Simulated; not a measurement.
Reactions of `CB[SiH2]CC`.

Gas-phase electronic energies from the program, PBE0-D4/def2-TZVP geometries. CCSD(T)/CBS adds triple-zeta CCSD(T) − MP2 to the extrapolated MP2 energy (def2 sets, frozen cores). This one scheme is used for every species, atoms too. DFT in def2-TZVPP. No spin–orbit coupling; open shells (•) take unrestricted orbitals. Spin–orbit coupling would lower the free atoms: a little for B, C, Si. def2 core potentials past Kr. For I, Se outer-core shells are correlated without core-valence functions, so the limit isn't a true one: a few kJ/mol of doubt a bond, and 10 to 20 or more in all where bonds break to atoms. Scalar relativity is left out up to krypton. One conformer a species, not always the lowest.

```csv
reaction,B2PLYP (kJ/mol)
`CB[SiH2]CC` → B• + 3 C• + 11 H• + Si•,5766
`CB[SiH2]CC` → `CBCC` + `[SiH2]`,194
`CB[SiH2]CC` + HI → `CBI` + `CC[SiH3]`,-108
`CB[SiH2]CC` + `BN[SiH2]Cl` → `BN(C)[SiH2]Cl` + `CB[SiH2]C`,20
`CB[SiH2]CC` + CH₃SH → `CB[SiH2]SC` + `CC`,-75
`CB[SiH2]CC` + NH₃ → `CB[SiH2]N` + `CC`,-58
`CB[SiH2]CC` + `F[CH2][AlH2]` → `CB[CH](F)[AlH2]` + `CC[SiH3]`,-55
`CB[SiH2]CC` + H₂ → `CB[SiH2]C` + CH₄,-86
`CB[SiH2]CC` + CH₄ → `CB[SiH2]C` + `CC`,-5
`CB[SiH2]CC` + H₂Se → `CC[SiH2][SeH]` + `BC`,-90
```

Give the CCSD(T)/CBS values in the same order. (Estimate.)

The program gave: 5812, 203, -106, 21, -74, -50, -59, -78, -2, -89 kJ/mol.

Largest T1 diagnostic: 0.014, for `[SiH2]`.

Wall-clock times of runs on species here (2 to 16 atoms): PBE0-D4/def2-TZVPP single point (21 runs), 0.05 to 4.8 s each; PBE0-D4/def2-TZVP vibrational analysis (17 runs), 0.15 s to 4.3 min each. They ran on 2 to 4 threads of various AMD EPYC, Arm Neoverse and Intel Xeon processors (where recorded). Some hosts were shared with other jobs. The program was a development build.
